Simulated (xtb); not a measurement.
C3H9O2Si, charge +1, triplet, geometry from GFN2-xTB of the parent state (a state made from the parent by changing its charge; the spin is typed, not shown lowest); GFN2-xTB (xtb 6.7.1).

xtb was given this input:
```
$ xtb mol.xyz --gfn 2 --chrg 1 --uhf 2 --json

# file mol.xyz
15

C     -2.27314975    -0.92735090    -0.31781864
O     -0.89153368    -0.76475197    -0.30457590
Si     0.01879470     0.30171243     0.56011980
C     -0.41433734     2.11669430     0.18789395
O      1.53336288     0.10005209    -0.00807647
C      2.17956423    -1.07113937    -0.39841495
H     -2.77974504     0.01491483    -0.54257224
H     -2.51783790    -1.65840423    -1.09001329
H     -2.63045096    -1.29367249     0.64835554
H     -0.40713752     2.28924205    -0.88724470
H     -1.39942526     2.36869412     0.56743619
H      0.30253740     2.79012505     0.64172654
H      2.98617148    -0.79876014    -1.08128763
H      1.49088979    -1.75239707    -0.90080548
H      2.60477603    -1.57534139     0.47398452
```

The log (banner, timings and long lists left out):

```
   ID    Z sym.   atoms
    1    6 C      1, 4, 6
    2    8 O      2, 5
    3   14 Si     3
    4    1 H      7-15

           -------------------------------------------------
          |                Calculation Setup                |
           -------------------------------------------------

           -------------------------------------------------
          |                 G F N 2 - x T B                 |
           -------------------------------------------------

          ...................................................
          :                      SETUP                      :
          :.................................................:
          :  # basis functions                  39          :
          :  # atomic orbitals                  38          :
          :  # shells                           22          :
          :  # electrons                        36          :
          :  max. iterations                   250          :
          :  Hamiltonian                  GFN2-xTB          :
          :  restarted?                      false          :
          :  GBSA solvation                  false          :
          :  PC potential                    false          :
          :  electronic temp.          300.0000000     K    :
          :  accuracy                    1.0000000          :
          :  -> integral cutoff          0.2500000E+02      :
          :  -> integral neglect         0.1000000E-07      :
          :  -> SCF convergence          0.1000000E-05 Eh   :
          :  -> wf. convergence          0.1000000E-03 e    :
          :  Broyden damping             0.4000000          :
          :  net charge                          1          :
          :  unpaired electrons                  2          :
          ...................................................

 iter      E             dE          RMSdq      gap      omega  full diag
   1    -20.5525412 -0.205525E+02  0.592E+00    3.78       0.0  T
   2    -20.5410827  0.114585E-01  0.382E+00    3.86       1.0  T
   3    -20.4555178  0.855648E-01  0.311E+00    3.89       1.0  T
   4    -20.5424607 -0.869429E-01  0.148E+00    4.05       1.0  T
   5    -20.5597889 -0.173282E-01  0.100E+00    4.18       1.0  T
   6    -20.5620504 -0.226147E-02  0.882E-01    4.11       1.0  T
   7    -20.5721925 -0.101421E-01  0.406E-01    4.13       1.0  T
   8    -20.5735884 -0.139590E-02  0.144E-01    4.13       1.0  T
   9    -20.5730026  0.585762E-03  0.198E-01    4.13       1.0  T
  10    -20.5726645  0.338115E-03  0.233E-01    4.13       1.0  T
  11    -20.5735870 -0.922528E-03  0.824E-02    4.13       1.0  T
  12    -20.5736758 -0.888065E-04  0.248E-02    4.13       1.0  T
  13    -20.5736652  0.106581E-04  0.332E-02    4.13       1.0  T
  14    -20.5736856 -0.203991E-04  0.368E-03    4.13       7.0  T
  15    -20.5736856 -0.299958E-07  0.327E-03    4.13       7.9  T
  16    -20.5736858 -0.207415E-06  0.797E-04    4.13      32.4  T
  17    -20.5736858 -0.402542E-08  0.383E-04    4.13      67.4  T

   *** convergence criteria satisfied after 17 iterations ***

 transition dipole moment (au) for excitation:          18          19
     X       Y       Z
  -0.4207   0.6082  -0.0552  total (au/Debye):    0.742   1.885
 dE (eV)             :    3.636
 oscillator strength :  0.69270E-01

         :::::::::::::::::::::::::::::::::::::::::::::::::::::
         ::                     SUMMARY                     ::
         :::::::::::::::::::::::::::::::::::::::::::::::::::::
         :: total energy             -20.369121877381 Eh    ::
         :: gradient norm              0.038042592644 Eh/a0 ::
         :: HOMO-LUMO gap              4.128098811086 eV    ::
         ::.................................................::
         :: SCC energy               -20.573657760847 Eh    ::
         :: -> isotropic ES            0.109052344650 Eh    ::
         :: -> anisotropic ES         -0.005577398498 Eh    ::
         :: -> anisotropic XC          0.005857502302 Eh    ::
         :: -> dispersion             -0.007559559866 Eh    ::
         :: repulsion energy           0.204535883466 Eh    ::
         :: add. restraining           0.000000000000 Eh    ::
         :: total charge               1.000000000085 e     ::
         :::::::::::::::::::::::::::::::::::::::::::::::::::::

           -------------------------------------------------
          |                Property Printout                |
           -------------------------------------------------

    * Orbital Energies and Occupations

         #    Occupation            Energy/Eh            Energy/eV
      -------------------------------------------------------------
         1        2.0000           -0.9779640             -26.6118
       ...           ...                  ...                  ...
         7        2.0000           -0.7354866             -20.0136
         8        2.0000           -0.7312063             -19.8971
         9        2.0000           -0.7239893             -19.7008
        10        2.0000           -0.7179465             -19.5363
        11        2.0000           -0.7102719             -19.3275
        12        2.0000           -0.6572888             -17.8857
        13        2.0000           -0.6474704             -17.6186
        14        2.0000           -0.6443871             -17.5347
        15        2.0000           -0.6267036             -17.0535
        16        1.9998           -0.6202394             -16.8776
        17        1.8627           -0.6139816             -16.7073
        18        1.1375           -0.6104909             -16.6123
        19        1.0000           -0.4768876             -12.9768 (HOMO)
        20                         -0.3251827              -8.8487 (LUMO)
        21                         -0.3194427              -8.6925
        22                         -0.2400268              -6.5315
        23                         -0.1863345              -5.0704
        24                         -0.1722069              -4.6860
        25                         -0.0846023              -2.3021
        26                         -0.0234794              -0.6389
        27                         -0.0188574              -0.5131
        28                          0.0142785               0.3885
        29                          0.0192279               0.5232
        30                          0.0337712               0.9190
       ...                                ...                  ...
        38                          0.6104261              16.6105
      -------------------------------------------------------------
                  HL-Gap            0.1517048 Eh            4.1281 eV
             Fermi-level           -0.5066353 Eh          -13.7862 eV

     #   Z          covCN         q      C6AA      α(0)
     1   6 C        3.674     0.012    20.616     6.507
     2   8 O        1.621    -0.248    18.134     5.748
     3  14 Si       2.517     0.566   172.642    28.796
     4   6 C        3.649    -0.167    24.125     7.056
     5   8 O        1.621    -0.253    18.228     5.763
     6   6 C        3.679     0.018    20.487     6.483
     7   1 H        0.924     0.129     1.543     1.942
     8   1 H        0.924     0.138     1.478     1.901
     9   1 H        0.924     0.102     1.766     2.078
    10   1 H        0.925     0.107     1.720     2.051
    11   1 H        0.925     0.094     1.844     2.123
    12   1 H        0.925     0.116     1.644     2.005
    13   1 H        0.924     0.139     1.471     1.897
    14   1 H        0.924     0.108     1.717     2.049
    15   1 H        0.924     0.140     1.461     1.890

 Mol. C6AA /au·bohr⁶  :       2152.355648
 Mol. C8AA /au·bohr⁸  :      67425.127166
 Mol. α(0) /au        :         78.289158

Wiberg/Mayer (AO) data.
largest (>0.10) Wiberg bond orders for each atom

 ---------------------------------------------------------------------------
     #   Z sym  total        # sym  WBO       # sym  WBO       # sym  WBO
 ---------------------------------------------------------------------------
     1   6 C    3.884 --     2 O    1.036     9 H    0.961     8 H    0.919
                             7 H    0.895
     2   8 O    2.366 --     3 Si   1.108     1 C    1.036
     3  14 Si   3.087 --     2 O    1.108     5 O    1.090     4 C    0.768
     4   6 C    3.834 --    11 H    0.970    10 H    0.959    12 H    0.958
                             3 Si   0.768
     5   8 O    2.313 --     3 Si   1.090     6 C    1.034
     6   6 C    3.854 --     5 O    1.034    14 H    0.941    13 H    0.918
                            15 H    0.889
     7   1 H    0.957 --     1 C    0.895
     8   1 H    0.965 --     1 C    0.919
     9   1 H    0.984 --     1 C    0.961
    10   1 H    0.987 --     4 C    0.959
    11   1 H    0.987 --     4 C    0.970
    12   1 H    0.981 --     4 C    0.958
    13   1 H    0.961 --     6 C    0.918
    14   1 H    0.958 --     6 C    0.941
    15   1 H    0.938 --     6 C    0.889
 ---------------------------------------------------------------------------

Topologies differ in total number of bonds
Writing topology from bond orders to xtbtopo.mol

molecular dipole:
                 x           y           z       tot (Debye)
 q only:       -0.470      -0.257       0.096
   full:       -0.530      -0.179      -0.333       1.654
molecular quadrupole (traceless):
                xx          xy          yy          xz          yz          zz
 q only:       10.252      -3.523      -0.698      -0.465       2.389      -9.554
  q+dip:        9.054      -3.437       0.270      -0.196       1.356      -9.323
   full:       10.604      -3.986       0.644      -0.117       1.828     -11.247

           -------------------------------------------------
          | TOTAL ENERGY              -20.369121877381 Eh   |
          | GRADIENT NORM               0.038042592644 Eh/α |
          | HOMO-LUMO GAP               4.128098811086 eV   |
           -------------------------------------------------

normal termination of xtb
```
